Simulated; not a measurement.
PBE against PBE0 for [TiI3]+. Each level is taken at its own relaxed geometries (where no basis is named, def2-TZVP with def2 ECPs; DFT functionals carry a dispersion term only where D3 is named).

The structure compared is the lowest at PBE0 among those that both levels reach and that pass the checks made (modes over 15 cm⁻¹, clear bonding, no singlet with degenerate open orbitals and, where defined, T1 under 0.022 for singlets or 0.03 for open shells and <S²> within 0.1 of the pure value). Its geometry at PBE0:

```xyz
4

Ti    -0.2132     0.2226     0.4326
I     -1.7845    -1.5250    -0.3122
I      0.0364     2.0185    -1.2378
I      1.9612    -0.7161     1.1173
```
Charge +1, spin multiplicity 1.

| quantity | PBE | r2SCAN | B3LYP (VWN5) | PBE0 | PBE − PBE0 |
|---|---|---|---|---|---|
| mean I–Ti bond of the singlet (Å) | 2.493 | 2.481 | 2.489 | 2.465 | +0.028 |
| highest mode of the singlet (cm⁻¹) | 351 | 365 | 365 | 375 | -24 |
| harmonic zero-point energy of the singlet (kcal/mol) | 1.60 | 1.65 | 1.62 | 1.68 | -0.08 |

Singlets are unrestricted at PBE, r2SCAN, B3LYP (VWN5), PBE0. Only some starts were tried; other isomers or loose complexes may lie lower. Multiplicity 3 is left out (borderline bonding at PBE0). Modes are matched by rank, not by symmetry. 

PBE0 is itself an approximate functional, so these are differences between two approximations. Differences are taken before rounding.
Like structures have the same bonds, angles within 12° and torsions within 30°; open shells and d-metal species must also agree within 0.045 Å and 12 % in the top mode, and such a diatomic may not be both longer by over 0.015 Å and stiffer by over 3 % at one level, to screen out the grossest mismatches of electronic state.
Spin–orbit coupling is left out, which matters for heavy atoms.
Bonds are judged by distance (1.2 times the sum of covalent radii, 1.32 for bridging hydrogen, 1.5 where pieces are held stiffly; atoms across a flat four-ring of two O, N, S or halogen bridges, and doubly bridged s-block atoms, are not joined).
